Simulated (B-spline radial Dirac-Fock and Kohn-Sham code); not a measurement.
## Radiative decay of the M5 hole in Md³⁺

System: Md³⁺, configuration 1s2 2s2 2p6 3s2 3p6 3d10 4s2 4p6 4d10 4f14 5s2 5p6 5d10 5f10 6s2 6p6 6d2 (not the ground configuration).

Input file task.json (cfg lists n, l and occupation; rrms is the nuclear radius in fm):

```json
{"items": [{
  "Z": 101,
  "q": 3,
  "cfg": [[1, 0, 2], [2, 0, 2], [2, 1, 6], [3, 0, 2], [3, 1, 6], [3, 2, 10], [4, 0, 2], [4, 1, 6], [4, 2, 10], [4, 3, 14], [5, 0, 2], [5, 1, 6], [5, 2, 10], [5, 3, 10], [6, 0, 2], [6, 1, 6], [6, 2, 2]],
  "A": 258,
  "rrms": 5.8921,
  "do": ["binding", "quiet", "decay"],
  "holes": ["K", "L1", "L2", "L3", "M1", "M2", "M3", "M4", "M5", "N1", "N2", "N3", "N4", "N5", "N6", "N7"]
}]}
```

Run with: `python xray_run.py task.json out`

Method: independent-particle rates on relativistic LDA orbitals of the hole state (multipoles up to L = 3, Coulomb Auger matrix elements, transition energies from Dirac-Fock). Computed with a B-spline atomic structure program.

| line | multipole | energy (eV) | width (meV) | share (%) |
| --- | --- | --- | --- | --- |
| Mζ1 | E1 | 3190.4 | 7.70 | 2.49 |
| Mα2 | E1 | 4001.0 | 13.3 | 4.31 |
| Mα1 | E1 | 4020.0 | 261 | 84.5 |
| M5-O3 | E1 | 4333.3 | 1.93 | 0.624 |
| M5-P3 | E1 | 4610.2 | 0.336 | 0.109 |
| M5-O6 | E1 | 4619.1 | 1.19 | 0.386 |
| M5-O7 | E1 | 4621.6 | 23.3 | 7.55 |

The listed lines hold 100.0 % of the radiative rate. The radiative width is 0.309 eV in the length form and 0.310 eV in the velocity form; the two differ because the transition energies are not eigenvalue differences of the potential that gave the orbitals.
